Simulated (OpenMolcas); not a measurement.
# Pa4+: effect of the metal basis and ligand basis

Pa4+ with 6 ligands (chloride) in trigonal prismatic coordination (D3h) at 2.66 Å, a polar angle of 52.5° against the regular 49.1°. A charge of +0.333 e stands 2.8 Å behind each ligand.

* Program: OpenMolcas 26.06
* Method: SS-CASPT2, IPEA 0.25 Eh, imaginary shift 0.1 Eh (closed shells correlated: 6s 6p and the ligand valence shells)
* Spin-orbit coupling: state interaction with AMFI integrals over the reference wave functions

Fixed: active space 1 electron in 7 orbitals (5f), DKH2 Hamiltonian.

States (labels of D3, the rotations of D3h). Energies in cm-1 above the lowest state or level, χT in cm3 K/mol.

```tsv
Run	Metal basis	Ligand basis	Ground state	First state of that spin	First gap with spin-orbit (degeneracies)	Width of lowest J	χT at 300 K	Cost
A	ANO-RCC-VDZP	ANO-RCC-VDZP	2A1	2A2 820	1140 (2, 2)	1507	0.556	roughly 3 core-minutes
B	ANO-RCC-VTZP	ANO-RCC-VTZP	2A1	2A2 800	1030 (2, 2)	1427	0.560	roughly 20 core-minutes
```

Against A, the width of the lowest J multiplet changes by -5.3 % in B.

Costs are those of the CASPT2 steps.

Over all roots computed the reference weight is 0.66 to 0.67 in A, 0.63 in B; a low but even weight reflects the number of correlated electrons. Splittings of an f shell from a small cluster at a set distance can be off by tens of per cent, mostly too small. No measured value stands beside these numbers; the geometry was imposed, not optimised, and the real ion may take another.

Hardware for the timed runs behind this: one thread of Arm Neoverse V2. The hosts were shared with other jobs.
